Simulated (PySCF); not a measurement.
# A survey of 29Si NMR shifts

Theoretical values (PySCF 2.14.0 with density-fitted response routines): shielding tensors at PBE0/pcSseg-1 (GIAO), structure optimised with GFN2-xTB. Single conformer, fast rotation and ring inversion assumed for equivalent nuclei, isolated molecule, non-relativistic Hamiltonian.

Shieldings were converted by a linear fit to measured shifts: 29Si: δ = 279.94 − 0.822σ (rms 8.9 ppm, 72 shifts, 25.8 ppm with the 6 outliers that the fit left out vs TMS, solution or neat liquid). A few per cent of atoms miss by over 2 rms, more outside the fitted compound classes.

Question: Give the 29Si shifts of `CN[SiH2][SiH2]C(F)(F)F`, `N[Si@@H](C[SiH3])C(F)(F)F`, `C[SiH2]/C=C1\CC[SiH2][C@@H]1F`, `C=CC[SiH2]C#C[SiH2]CC`, `N[SiH2]C[SiH2]C(F)(F)F`, `N[SiH2][SiH2]C(F)(F)CF`, `CC#C[Si@@H](F)[C@@H](C)C[SiH3]`.

Answer: 
```json
{"compound": "[CH3:1][NH:2][SiH2:3][SiH2:4][C:5]([F:6])([F:7])[F:8]", "environment": "Si3: silicon bonded to N, Si, 2 H", "δ (ppm)": "-45.2"}
{"compound": "[CH3:1][NH:2][SiH2:3][SiH2:4][C:5]([F:6])([F:7])[F:8]", "environment": "Si4: silicon bonded to C, Si, 2 H", "δ (ppm)": "-72.4"}
{"compound": "[NH2:1][Si@@H:2]([CH2:3][SiH3:4])[C:5]([F:6])([F:7])[F:8]", "environment": "Si2: silicon bonded to 2 C, N, H", "δ (ppm)": "-23.7"}
{"compound": "[NH2:1][Si@@H:2]([CH2:3][SiH3:4])[C:5]([F:6])([F:7])[F:8]", "environment": "Si4: silicon bonded to C, 3 H", "δ (ppm)": "-71.0"}
{"compound": "[CH3:1][SiH2:2]/[CH:3]=[C:4]1\\[CH2:5][CH2:6][SiH2:7][C@@H:8]1[F:9]", "environment": "Si7: silicon bonded to 2 C, 2 H, in a 5-membered ring", "δ (ppm)": "-39.4"}
{"compound": "[CH3:1][SiH2:2]/[CH:3]=[C:4]1\\[CH2:5][CH2:6][SiH2:7][C@@H:8]1[F:9]", "environment": "Si2: silicon bonded to 2 C, 2 H", "δ (ppm)": "-56.0"}
{"compound": "[CH2:1]=[CH:2][CH2:3][SiH2:4][C:5]#[C:6][SiH2:7][CH2:8][CH3:9]", "environment": "Si7: silicon bonded to 2 C, 2 H", "δ (ppm)": "-59.3"}
{"compound": "[CH2:1]=[CH:2][CH2:3][SiH2:4][C:5]#[C:6][SiH2:7][CH2:8][CH3:9]", "environment": "Si4: silicon bonded to 2 C, 2 H", "δ (ppm)": "-60.0"}
{"compound": "[NH2:1][SiH2:2][CH2:3][SiH2:4][C:5]([F:6])([F:7])[F:8]", "environment": "Si2: silicon bonded to C, N, 2 H", "δ (ppm)": "-34.1"}
{"compound": "[NH2:1][SiH2:2][CH2:3][SiH2:4][C:5]([F:6])([F:7])[F:8]", "environment": "Si4: silicon bonded to 2 C, 2 H", "δ (ppm)": "-42.0"}
{"compound": "[NH2:1][SiH2:2][SiH2:3][C:4]([F:5])([F:6])[CH2:7][F:8]", "environment": "Si2: silicon bonded to N, Si, 2 H", "δ (ppm)": "-47.3"}
{"compound": "[NH2:1][SiH2:2][SiH2:3][C:4]([F:5])([F:6])[CH2:7][F:8]", "environment": "Si3: silicon bonded to C, Si, 2 H", "δ (ppm)": "-68.4"}
{"compound": "[CH3:1][C:2]#[C:3][Si@@H:4]([F:5])[C@@H:6]([CH3:7])[CH2:8][SiH3:9]", "environment": "Si4: silicon bonded to 2 C, F, H", "δ (ppm)": "-16.3"}
{"compound": "[CH3:1][C:2]#[C:3][Si@@H:4]([F:5])[C@@H:6]([CH3:7])[CH2:8][SiH3:9]", "environment": "Si9: silicon bonded to C, 3 H", "δ (ppm)": "-67.7"}
```

Question: Order these by 29Si shift, lowest first.
A. C=Cc1n[nH]c(O[SiH3])n1
B. O=C(O)/C=C/CN([SiH3])[SiH3]
C. CCO[Si](N)(C#N)C#N

Answer: C (-80.1 ppm, silicon bonded to 2 C, N, O), B (-43.8 ppm, silicon bonded to N, 3 H), A (-34.6 ppm, silicon bonded to O, 3 H).

Timing: 10 timed runs behind this (PBE0/pcSseg-1 NMR shielding; inputs of 16 to 23 atoms) took 29 to 99 s of wall time each (median 76 s), on one thread of Arm Neoverse N1 or Arm Neoverse V2. The hosts were shared with other jobs.
